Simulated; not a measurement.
All-electron atom: the curium ion Cm+ in [Rn] 5f7 7s2.

Calculated with a radial shooting solver on a logarithmic mesh with Libxc functionals: scalar-relativistic Kohn-Sham, r2SCAN, spin-polarised, spherical densities, finite nucleus; open shells are filled with parallel spins first (spin-orbit coupling, left out, can overturn this in heavy ions); meta-GGA in the generalised Kohn-Sham scheme; Fermi nuclear charge, rms radius 5.8153 fm.

Energy parts (eV):
part                       energy
total                  -849078.47
kinetic                1016104.67
electron-nucleus      -2164384.55
Hartree                 313081.81
exchange-correlation    -13880.40

Orbitals (lengths in bohr, moments of r in powers of bohr; <r^-3> diverges for s and p1/2; r(90%) holds 90 % of the orbital's charge):
orbital	occ.	eigenvalue (eV)	r(90%)	<r^-3>	<r^2>
1s down	1	-128850.7	0.0238	-	0.0002317
1s up	1	-128850.7	0.0238	-	0.0002317
2s down	1	-24540.45	0.0841	-	0.003440
2s up	1	-24540.44	0.0841	-	0.003440
2p up	3	-20080.05	0.0830	57080	0.003149
2p down	3	-20080.05	0.0830	57080	0.003149
3s up	1	-6305.694	0.204	-	0.02202
3s down	1	-6304.493	0.204	-	0.02202
3p up	3	-5076.003	0.215	14110	0.02403
3p down	3	-5074.740	0.215	14110	0.02403
3d up	5	-4073.357	0.203	1501	0.02011
3d down	5	-4072.398	0.203	1501	0.02011
4s up	1	-1663.714	0.427	-	0.1006
4s down	1	-1663.159	0.427	-	0.1007
4p up	3	-1261.309	0.466	3797	0.1186
4p down	3	-1260.961	0.466	3793	0.1187
4d up	5	-877.9427	0.494	372.0	0.1289
4d down	5	-877.5016	0.494	371.6	0.1289
4f up	7	-481.4202	0.505	84.44	0.1251
4f down	7	-480.4394	0.504	84.39	0.1250
5s up	1	-387.2634	0.869	-	0.4247
5s down	1	-383.8966	0.865	-	0.4210
5p up	3	-261.4172	0.987	922.9	0.5418
5p down	3	-256.6984	0.982	939.6	0.5366
5d up	5	-133.3447	1.17	75.57	0.7387
5d down	5	-127.5557	1.17	77.03	0.7340
6s up	1	-66.8778	1.90	-	2.007
6s down	1	-62.1916	1.95	-	2.089
6p up	3	-35.7791	2.38	154.9	3.073
6p down	3	-32.6510	2.46	140.9	3.264
5f up	7	-16.6335	1.90	8.769	1.735
5f down	0	-11.0934	2.07	8.294	2.011
7s up	1	-10.7811	4.96	-	13.35
7s down	1	-10.1805	5.19	-	14.59

The highest occupied level is 7s down at -10.181 eV. The configuration is held as typed, so some empty levels lie below it. Spin moment in Bohr magnetons: 7. Summed over all electrons, <r^2> = 79.00 bohr^2, which gives a Langevin (diamagnetic) susceptibility term of -62.6 x 10^-6 cm^3/mol. The spin density at the nucleus is 16.4 e/bohr^3 (1s 0.2, 2s -1.8, 3s -37.8, 4s 48.7, 5s -153.2, 6s 132.5, 7s 27.8).

Cost: the run behind this took 0.26 s on one thread (processor not recorded).
